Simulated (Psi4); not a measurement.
Psi4 was given this input:
```
memory 2 GB

molecule {
0 1
Si   -0.00666824   -0.00277970    0.12275926
H     0.04778718    1.13172388   -0.83406892
H     0.04556812   -1.09280805   -0.88456070
}

set {
  basis def2-svpd
  scf_type pk
  puream true
  d_convergence 1e-8
  dft_radial_points 99
  dft_spherical_points 590
}

energy('wb97m-v')
print_variables()
```

What does this run give for the total energy, dipole moment, nuclear repulsion energy, number of basis functions?


```yaml
total_energy: -290.4862 Eh
dipole_moment: 0.35 D
nuclear_repulsion_energy: 10.2148 Eh
number_of_basis_functions: 40
```
